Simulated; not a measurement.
The magnesium ion Mg+, 11 electrons, occupied as [Ne] 3s1 (the NIST ground configuration).

All-electron calculation, Dirac Kohn-Sham, BLYP, spin-unpolarised, spherical densities, point nucleus. Program: a radial shooting solver on a logarithmic mesh with Libxc functionals.

Energy parts (hartree):
total: -200.12795
kinetic: 200.44669
electron-nucleus: -476.50539
Hartree: 92.22488
exchange-correlation: -16.29412

Orbitals (lengths in bohr, moments of r in powers of bohr; <r^-3> diverges for s and p1/2):
| orbital | occ. | eigenvalue (hartree) | <r^2> | <r^-3> |
|---|---|---|---|---|
| 1s1/2 | 2 | -46.66734 | 0.02300 | - |
| 2s1/2 | 2 | -3.25944 | 0.5858 | - |
| 2p1/2 | 2 | -2.05168 | 0.6058 | - |
| 2p3/2 | 4 | -2.04100 | 0.6097 | 25.60 |
| 3s1/2 | 1 | -0.41920 | 8.906 | - |

The highest occupied level is 3s1/2 at -11.407 eV. Summed over all electrons, <r^2> = 13.77 bohr^2, which gives a Langevin (diamagnetic) susceptibility term of -10.9 x 10^-6 cm^3/mol. The density falls to 0.001 e/bohr^3 at r = 3.80 bohr.

Cost: the run behind this took 0.05 s (wall time) on one thread of Arm Neoverse V2. The host was shared with other jobs, which can slow a run.
